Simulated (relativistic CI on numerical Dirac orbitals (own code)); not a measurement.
# What each ingredient does to the levels of Ts XIII

Base calculation: Dirac-Coulomb-Breit CI, KLI orbitals optimised for each configuration, QED by a radiative potential, unscaled Slater integrals.

Configuration list (outside the closed core [Xe] 4f14 5d10 5f14): 6s2 6p6 6d5, 6s2 6p6 6d4 7s, 6s2 6p6 6d4 6f, 6s2 6p5 6d6, 6s2 6p6 6d4 7p, 6s2 6p6 6d3 7s 7p, 6s2 6p6 6d3 6f 7s, 6s2 6p6 6d4 8s, 6s 6p6 6d6, 6s2 6p6 6d3 7s2, 6s2 6p6 6d2 6f 7s2, 6s2 6p6 6d2 7s2 7p, 6s2 6p6 6d2 7s2 8s, 6p6 6d7, 6p5 6d8. Double excitations out of closed p, d and f shells are left out; levels of such configurations are missing from the list, as are those of other unlisted configurations, and high levels can miss mixing partners.

Variants: (1) only the first 3 configurations; (2) one mean potential for all configurations. Shifts of the energy above 6s2 6p6 6d5 4P_5/2, in cm⁻¹, for the lowest level and the first level of each name with at least 55 % of one term (blank where a level changes its place among those of its configuration and J or its character, or is not in the variant):

```tsv
Level	Base	Δ(1)	Δ(2)
6s2 6p6 6d5 4P_5/2	0	0	0
6s2 6p6 6d5 2D_3/2	95837	+475	-129
6s2 6p6 6d5 4D_1/2	120678	-5	-309
6s2 6p6 6d5 2I_13/2	126155	-522	-318
6s2 6p6 6d5 2G_7/2	136206	-26	-287
6s2 6p6 6d5 4F_5/2	138179	+320	-277
6s2 6p6 6d5 2G_9/2	158725	+194	-259
6s2 6p6 6d5 2P_3/2	175052	+454	-217
6s2 6p6 6d4 7s 6D_3/2	210227	-291	-899
6s2 6p6 6d5 2P_1/2	216154	+472	-381
6s2 6p6 6d4 7s 4H_11/2	288062	-474	-848
6s2 6p6 6d4 7s 4H_13/2	294595	-467	-844
6s2 6p6 6d4 7s 4D_1/2	304582	-137	-839
```

At this charge energies of transitions that change n are usually good to better than 1 %, and those within a shell (Δn = 0) to a few per cent. Terms inside the open d or f shell come out 10 to 20 % too wide with unscaled integrals. Levels and lines within the n = 5 or 6 shells can be off by up to 10 % or somewhat more, and those that change n by about 2 %, since core polarisation is missing.

Ionisation energy from the two ground configurations alone: base 200.187 eV.

LS names give the leading component of a level, which can be under half, so a name can repeat, a term be missing and a line seem to break the LS rules.

Run times: 3 timed runs behind this took 0.39 to 1.8 s of wall time each, on one thread of Intel Xeon 6975P-C (Granite Rapids). The hosts were shared with other jobs.
